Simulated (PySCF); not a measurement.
# Effect of structural changes

The calculation used PySCF, TDDFT LC-wPBE/def2-SVPD circular dichroism and optical rotation, one conformer, gas phase. Geometry: GFN2-xTB.

Each molecule in one low-energy conformer. The parent is CC1=C[C@@H]1[Si@@H](C)BF.

The molecule is flexible and this is one conformer; a measurement averages over conformers.

(1) How does the specific rotation at 589.3 nm (origin-invariant length gauge) change along this series?
- CC1=C[C@@H]1[Si@@H](C)BF (base)
- CC1=C[C@@H]1[Si@H](C)BF (diastereomer)

Results:

(1) 
| molecule | [α]589 (deg dm⁻¹ (g/mL)⁻¹) | S1 (eV) | R(S1), velocity form (10⁻⁴⁰ esu² cm²) |
| --- | --- | --- | --- |
| CC1=C[C@@H]1[Si@@H](C)BF | -131.2 | 4.63 | -7.7 |
| CC1=C[C@@H]1[Si@H](C)BF | +532.6 | 4.58 | +43.8 |

The specific rotation at 589.3 nm (origin-invariant length gauge) is lowest for CC1=C[C@@H]1[Si@@H](C)BF and highest for CC1=C[C@@H]1[Si@H](C)BF.

Timing: two timed runs behind this (inputs of 18 atoms) took 2 min of wall time each, on one thread of Arm Neoverse V1. The hosts were shared with other jobs.
